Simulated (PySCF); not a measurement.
## First hyperpolarisability: `ClC(CC(F)(F)F)(Cl)Cl`, C₃H₂Cl₃F₃

Geometry:
```
atom   x (Å)   y (Å)   z (Å)
  F1  -1.452  -0.358   1.423
  C2  -1.239  -0.541   0.124
  F3  -1.675  -1.768  -0.188
  F4  -1.992   0.330  -0.541
  C5   0.229  -0.461  -0.257
  C6   1.012   0.808   0.050
 Cl7   2.666   0.562  -0.581
 Cl8   0.303   2.224  -0.750
 Cl9   1.112   1.105   1.797
 H10   0.287  -0.636  -1.340
 H11   0.739  -1.295   0.246
```

Level of theory: quadratic response CAM-B3LYP/aug-cc-pVDZ first hyperpolarisability, Taylor convention, gas phase in PySCF. Geometry: PBE0-D3(BJ)/def2-SVP.

**Question.** What is the first hyperpolarisability, and how does it disperse?

**Answer.** In au, Taylor convention; the vector part is βᵢ = ⅓ Σⱼ (βᵢⱼⱼ + βⱼᵢⱼ + βⱼⱼᵢ); β∥ is 3/5 of the vector part along the dipole, the dipole points from − to +:
| process | λ (nm) | β vector norm | β∥ | β HRS | depolarisation ratio |
| --- | --- | --- | --- | --- | --- |
| static β(0;0,0) | ∞ | 122.5 | -40.7 | 46.5 | 7.20 |
| second harmonic β(−2ω;ω,ω) | 1907 | 125.8 | -41.8 | 47.7 | 7.20 |
| Pockels β(−ω;ω,0) | 1907 | 123.6 | -41.0 | – | – |
| second harmonic β(−2ω;ω,ω) | 1064 | 133.6 | -44.6 | 50.7 | 7.20 |
| Pockels β(−ω;ω,0) | 1064 | 126.0 | -41.9 | – | – |

**Question.** Which lowest excitations, dipole and polarisabilities go with it?

**Answer.** S1 6.44 eV (f = 0.000); S2 6.83 eV (f = 0.013); S3 6.85 eV (f = 0.013); dipole 1.48 D; isotropic α 79.5 au static, 79.6 au at 1907 nm, 80.0 au at 1064 nm, 80.1 au at 953.5 nm, 81.6 au at 532 nm.

Run time: the PySCF run behind this (11 atoms in its input) took 54 s of wall time on one thread of Arm Neoverse V1, with a peak memory of 1 GiB. The host was shared with other jobs.
